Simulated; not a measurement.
C$_{4}$H$_{5}$Si (`[C]#C[SiH2]C=C`) radical. Total charge 0; spin multiplicity 2.

```xyz
10

C     1.6047    0.0118    2.9930
C     1.3838   -0.0292    1.8013
Si    1.0303   -0.1072    0.0044
C    -0.7703   -0.4418   -0.2811
C    -1.5485    0.3958   -0.9605
H     1.3909    1.1955   -0.6082
H     1.8834   -1.1865   -0.5544
H    -1.2073   -1.3571    0.1139
H    -1.1658    1.3257   -1.3722
H    -2.6013    0.1930   -1.1362
```

Question: List the harmonic frequencies (cm⁻¹, unscaled) at PBE0-D4/def2-TZVP. (An estimate is asked.)

Answer: the program gave: 71, 116, 177, 246, 286, 490, 602, 629, 704, 743, 850, 936, 1008, 1024, 1043, 1289, 1442, 1671, 2158, 2230, 2237, 3133, 3150, 3216.

Question: Is this a minimum?

Answer: Yes, all 24 modes are real.

Question: Give the ideal-gas thermochemistry at 298.15 K and 1 bar (rigid rotor, harmonic oscillator; point group C1, symmetry number 1).

Answer: Zero-point energy 176.2 kJ/mol; H(298) − E = 196.6 kJ/mol; entropy 345.2 J/(mol·K), of which translation 163.7, rotation 110.5, vibration 65.2, electronic 5.8; G(298) − E = 93.7 kJ/mol. Modes under 100 cm⁻¹ are hindered rotations or soft bends, so the harmonic entropy is rough.

Wall times of runs on this molecule (10 atoms): PBE0-D4/def2-TZVP relaxation, 52 s; PBE0-D4/def2-TZVP vibrational analysis, 2.6 min. They ran on 4 threads of Arm Neoverse V2. The hosts were shared, and the program was a development build.
